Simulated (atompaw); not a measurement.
**How hard is this Ca (Z = 20) PAW (atompaw) potential?**

| Item | Value |
| --- | --- |
| Element | Ca (Z = 20) |
| Generator | atompaw 4.2.0.5 |
| Type | PAW |
| Functional | PBEsol |
| Relativity | scalar-relativistic |
| Frozen core | [Ne] |
| Valence charge | 10 |
| Reference configuration | 3s2 3p6 3d0 4s2 4p0 |
| Partial waves | 3s (bound): rc 1.80 bohr; 4s (bound): rc 1.95 bohr; 3p (bound): rc 2.00 bohr; 4p (bound, empty): rc 2.00 bohr; 3d (bound, empty): rc 2.00 bohr; 3d channel at 0.25 Ry: rc 2.00 bohr |
| Local potential | bessel scheme, radius 1.75 bohr |
| Core correction | smooth core density matched at 1.70 bohr |
| Augmentation charge | sinc compensation charge, radius 1.75 bohr; PAW radius 2.00 bohr; waves and projectors: custom polynom2 7 10 vanderbiltortho |

The pseudo-atom Hamiltonian at the reference potential is diagonalised in spherical Bessel functions j_l(qr) that vanish at 20 bohr, with q² up to the cutoff. All-electron valence levels (Ry): 3s -3.4513, 4s -0.2767, 3p -2.0542, 4p -0.1019, 3d -0.1438.

Question: How do the lowest levels (Ry) of each channel move with the cutoff, and are there ghosts?

Answer:

```json
{"cutoff (Ry)": "8", "s #1": "-3.3724", "s #2": "-0.2666", "s #3": "0.0053", "p #1": "-1.7523", "p #2": "-0.0848", "d #1": "-0.0031", "d #2": "0.0731", "f #1": "0.0973", "Σ f·Δε (mRy)": "1989.8"}
{"cutoff (Ry)": "10", "s #1": "-3.4207", "s #2": "-0.2727", "s #3": "0.0043", "p #1": "-1.9181", "p #2": "-0.0937", "d #1": "-0.0395", "d #2": "0.0593", "f #1": "0.0973", "Σ f·Δε (mRy)": "886.6"}
{"cutoff (Ry)": "12", "s #1": "-3.4411", "s #2": "-0.2754", "s #3": "0.0038", "p #1": "-2.0025", "p #2": "-0.0986", "d #1": "-0.0888", "d #2": "0.0511", "f #1": "0.0973", "Σ f·Δε (mRy)": "333.4"}
{"cutoff (Ry)": "15", "s #1": "-3.4485", "s #2": "-0.2763", "s #3": "0.0037", "p #1": "-2.0458", "p #2": "-0.1013", "d #1": "-0.1229", "d #2": "0.0479", "f #1": "0.0973", "Σ f·Δε (mRy)": "57.2"}
{"cutoff (Ry)": "21", "s #1": "-3.4513", "s #2": "-0.2767", "s #3": "0.0036", "p #1": "-2.0540", "p #2": "-0.1018", "d #1": "-0.1433", "d #2": "0.0464", "f #1": "0.0973", "Σ f·Δε (mRy)": "1.9"}
{"cutoff (Ry)": "25", "s #1": "-3.4513", "s #2": "-0.2767", "s #3": "0.0036", "p #1": "-2.0542", "p #2": "-0.1019", "d #1": "-0.1437", "d #2": "0.0463", "f #1": "0.0973", "Σ f·Δε (mRy)": "0.2"}
{"cutoff (Ry)": "30", "s #1": "-3.4513", "s #2": "-0.2767", "s #3": "0.0036", "p #1": "-2.0542", "p #2": "-0.1019", "d #1": "-0.1437", "d #2": "0.0463", "f #1": "0.0973", "Σ f·Δε (mRy)": "0.1"}
{"cutoff (Ry)": "35", "s #1": "-3.4513", "s #2": "-0.2767", "s #3": "0.0036", "p #1": "-2.0542", "p #2": "-0.1019", "d #1": "-0.1437", "d #2": "0.0463", "f #1": "0.0973", "Σ f·Δε (mRy)": "0.1"}
{"cutoff (Ry)": "400", "s #1": "-3.4513", "s #2": "-0.2767", "s #3": "0.0036", "p #1": "-2.0543", "p #2": "-0.1019", "d #1": "-0.1438", "d #2": "0.0463", "f #1": "0.0973", "Σ f·Δε (mRy)": "0.0"}
```

Result: no extra level below or beside the all-electron valence levels (s, p, d, f tested); 10 mRy is reached at 21 Ry and 1 mRy at 25 Ry.

Cost: the atompaw run behind this took 5.5 s (wall time) on one thread (processor not recorded).
